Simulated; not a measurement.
`F[SiH2]CS`. Charge 0, multiplicity 1.

```
atom   x (Å)   y (Å)   z (Å)
  F1  -1.634  -0.505   0.959
 Si2  -0.083  -0.813   0.688
  C3   0.629   0.619  -0.267
  S4  -0.305   0.910  -1.795
  H5   0.570  -0.962   2.013
  H6   0.008  -2.063  -0.099
  H7   1.643   0.358  -0.586
  H8   0.700   1.531   0.329
  H9  -1.528   0.925  -1.242
```

Q: List the harmonic frequencies (cm⁻¹, unscaled) at PBE0-D4/def2-TZVP. (Best estimate.)

A: the program gave: 99, 160, 225, 289, 552, 619, 722, 772, 780, 858, 902, 942, 962, 1135, 1177, 1417, 2229, 2259, 2707, 3067, 3121.

Q: Is this a minimum?

A: Yes, all 21 modes are real.

Q: Give the ideal-gas thermochemistry at 298.15 K and 1 bar (rigid rotor, harmonic oscillator; point group C1, symmetry number 1).

A: Zero-point energy 149.5 kJ/mol; H(298) − E = 167.8 kJ/mol; entropy 325.4 J/(mol·K), of which translation 165.8, rotation 110.3, vibration 49.2; G(298) − E = 70.8 kJ/mol. Modes under 100 cm⁻¹ are hindered rotations or soft bends, so the harmonic entropy is rough.

Q: Rotational constants (cm⁻¹)?

A: 0.2899, 0.08286, 0.07011.

Wall times of runs on this molecule (9 atoms): PBE0-D4/def2-TZVP relaxation, 24 s; PBE0-D4/def2-TZVP vibrational analysis, 1.8 min. They ran on 2 threads of AMD EPYC 7B13. The hosts were shared, so the times are rough. The program was a development build.
